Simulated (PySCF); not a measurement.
CH6O3Si2. Atoms are numbered in the order given.

```xyz
12

O      0.0000     0.0000     1.3448
C      0.0000     0.0000     0.1127
Si    -1.7655     0.0000    -0.6739
O     -2.7494     0.0000     0.6613
Si     1.7655     0.0000    -0.6739
O      2.7494     0.0000     0.6613
H     -1.9340     1.2134    -1.5196
H     -1.9340    -1.2134    -1.5196
H     -2.2067     0.0000     1.4664
H      1.9340    -1.2134    -1.5196
H      1.9340     1.2134    -1.5196
H      2.2067     0.0000     1.4664
```

Geometry optimised at ωB97X-D3(BJ)/def2-SVP. The structure was generated by enumeration, and PubChem lists no compound with its InChIKey, so it may never have been made. The values are those of a single conformer.

Computed with r2SCAN/def2-TZVP (PySCF).

ESP charges are fitted to the potential on shells at 1.4 to 2.0 van der Waals radii. Atomic charges (e):

| atom | Löwdin | ESP fit | meta-Löwdin | IAO |
|---|---|---|---|---|
| O1 | 0.10 | -0.31 | -0.39 | -0.38 |
| C2 | -0.48 | 0.01 | -0.06 | -0.15 |
| Si3 | 0.21 | 0.57 | 0.83 | 0.98 |
| O4 | -0.13 | -0.57 | -0.75 | -0.80 |
| Si5 | 0.21 | 0.57 | 0.83 | 0.98 |
| O6 | -0.13 | -0.57 | -0.75 | -0.80 |
| H7 | -0.04 | -0.11 | -0.11 | -0.14 |
| H8 | -0.04 | -0.11 | -0.11 | -0.14 |
| H9 | 0.19 | 0.37 | 0.36 | 0.37 |
| H10 | -0.04 | -0.11 | -0.11 | -0.14 |
| H11 | -0.04 | -0.11 | -0.11 | -0.14 |
| H12 | 0.19 | 0.37 | 0.36 | 0.37 |

Problem. Give the Mayer and Wiberg (Löwdin basis) orders of the bonds. (An estimate is asked for; the answer gives what the named calculation found.)

Solution. 
```tsv
bond	Mayer	Wiberg
O1–C2	1.77	2.61
C2–Si3	0.92	1.05
Si3–O4	1.22	1.70
C2–Si5	0.92	1.05
Si5–O6	1.22	1.70
Si3–H7	0.92	0.92
Si3–H8	0.92	0.92
O4–H9	0.84	0.98
Si5–H10	0.92	0.92
Si5–H11	0.92	0.92
O6–H12	0.84	0.98
```
